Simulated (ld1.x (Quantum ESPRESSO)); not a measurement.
What the settings do to the TM potential of At

Base potential:

* Element: At
* Generator: ld1.x (Quantum ESPRESSO) 7.5
* Type: norm-conserving Troullier–Martins (Kleinman–Bylander form)
* Functional: PBE
* Relativity: scalar-relativistic
* Frozen core: [Xe] 4f14
* Valence charge: 17
* Reference configuration: 5d10 6s2 6p5
* Partial waves: 6s (bound): rc 1.30 bohr; 5d (bound): rc 1.90 bohr; 6p (bound): rc 1.65 bohr
* Local potential: the p channel
* Core correction: a·sin(br)/r model core, default radius (core density twice the valence density)

All-electron outer shells of the reference configuration (PBE, scalar-relativistic, ld1.x):

| shell | level (eV) | outermost node (bohr) | outermost maximum (bohr) |
| --- | --- | --- | --- |
| 5s | -186.52 | 0.43 | 0.74 |
| 5p | -116.83 | 0.46 | 0.82 |
| 5d | -39.62 | 0.49 | 0.97 |
| 6s | -19.37 | 0.93 | 1.70 |
| 6p | -6.67 | 1.07 | 2.19 |

Cutoffs, loose and tight: the cutoffs (Ry, on a coarse ladder) from which the occupation-weighted sum of valence levels, in a spherical-Bessel basis at the reference potential, stays within 10 and 1 mRy of its value at 400 Ry. They do not see the model core or the augmentation charge, which bear on the density cutoff. Test errors are all-electron minus pseudo excitation energies from the reference, over the configurations 5d10 6s2 6p4; 5d10 6s2 6p3; 5d10 6s2 6p2; 5d10 6s1 6p5; 5d9 6s2 6p6; 5d10 6s2 6p1; 5d10 6s1 6p6. A dash means not determined; rows that change the core or the reference have their own tests.

A true bound ghost makes a file unfit for plane-wave use even where its test errors are small: the radial tests pick states by their node count and pass the ghost by.

The default core radius of the base comes out at 0.78 bohr.

```csv
change,outcome,"cutoff, loose","cutoff, tight",bound ghosts,largest test error (meV)
base,generated,140 Ry,230 Ry,s,-62
core correction none,generated,140 Ry,230 Ry,s,+69
core correction a·sin(br)/r model core inside 0.68 bohr,generated,140 Ry,230 Ry,s,-62
core correction a·sin(br)/r model core inside 0.92 bohr,generated,140 Ry,230 Ry,s,-63
core correction a·sin(br)/r model core inside 1.08 bohr,generated,140 Ry,230 Ry,s,-62
core correction a·sin(br)/r model core inside 1.30 bohr,generated,140 Ry,230 Ry,s,-49
```

(1) What comes out with this change to the base: core correction a·sin(br)/r model core inside 1.54 bohr?

Results:

(1) outcome: generated; cutoff, loose: 140 Ry; cutoff, tight: 230 Ry; bound ghosts: s; largest test error (meV): +32.

Run times: 7 timed runs behind this needed 1.5 to 1.6 s of wall time each (median 1.5 s), on one thread (processor not recorded).
